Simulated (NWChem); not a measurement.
```
                  SMILES   formula  geometry optimised at
-  ---------------------  --------  ---------------------
A           C=C1CC(=O)S1    C4H4OS          PBE0/def2-SVP
B        C([Si@H](C)F)#C   C3H5FSi          PBE0/def2-SVP
C  [NH2][GeH]([NH2])[Cl]  GeN2H5Cl    PBE-D3(BJ)/def2-SVP
D            N1=CB(O)OC1  C2H4BNO2    PBE-D3(BJ)/def2-SVP
```

### Question
Rank by dipole moment, lowest first, as NWChem gives it at Hartree-Fock/3-21G. Flexible species stand in one conformer each, which need not be the lowest.

### Answer
D (1.55 D), B (2.45 D), C (2.80 D), A (3.54 D)
